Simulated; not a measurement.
Reaction (ligand exchange at the Si–N bond): `N[SiH2]N[SiH](N)Cl` + `C=CS` → `C=CS[SiH2]N` + `N[SiH](N)Cl`

Isolated molecules relaxed with PBE0-D4/def2-TZVP; ΔE leaves out vibrations. CBS: MP2 limit from def2 TZ/QZ plus the TZ coupled-cluster correction, frozen cores. This one scheme is used for every species. One conformer a species, not always the lowest.

| species | HF/def2-TZVPP energy (Eh) |
| --- | --- |
| `N[SiH2]N[SiH](N)Cl` | -1205.68004 |
| `C=CS` | -475.60849 |
| `C=CS[SiH2]N` | -820.83466 |
| `N[SiH](N)Cl` | -860.44983 |

Question: Work out ΔE.

Answer: ΔE = (-820.83466) + (-860.44983) − (-1205.68004) − (-475.60849) = 0.00404 Eh = +10.6 kJ/mol. CCSD(T)/CBS gives +6.6 kJ/mol.

Largest T1 diagnostic among the species: 0.012.

The D4 term adds +5.3 kJ/mol with B3LYP and +3.1 kJ/mol with PBE0; it sums over pairs of atoms, weighted by their polarisabilities, and B3LYP, whose exchange is more repulsive, gets the larger term.

B3LYP here is the variant with VWN-RPA as its local correlation; programs differ in this.

Wall-clock times of runs on species here: PBE0-D4/def2-TZVP vibrational analysis (2 runs), 20 s to 2.4 min each. They ran on 2 to 4 threads of Intel Xeon Platinum 8488C (where recorded). Some shared hosts; development build.
